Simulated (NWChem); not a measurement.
```csv
,SMILES,formula,geometry optimised at
A,CO[SiH](N)O,CH7NO2Si,PBE0/def2-SVP
B,[SnH2]([NH2])[Br],SnNH4Br,PBE0/def2-SVP
C,CB(N=C=O)O,C2H4BNO2,PBE0/def2-SVP
D,[CH3][InH][Br],CH4BrIn,PBE0/def2-SVP
```

Q: Rank by dipole moment, lowest first, as NWChem gives it at B3LYP/def2-SVP; def2 core potentials past Kr. Flexible species stand in one conformer each, which need not be the lowest.

A: A (0.80 D), B (1.75 D), D (3.19 D), C (3.55 D)
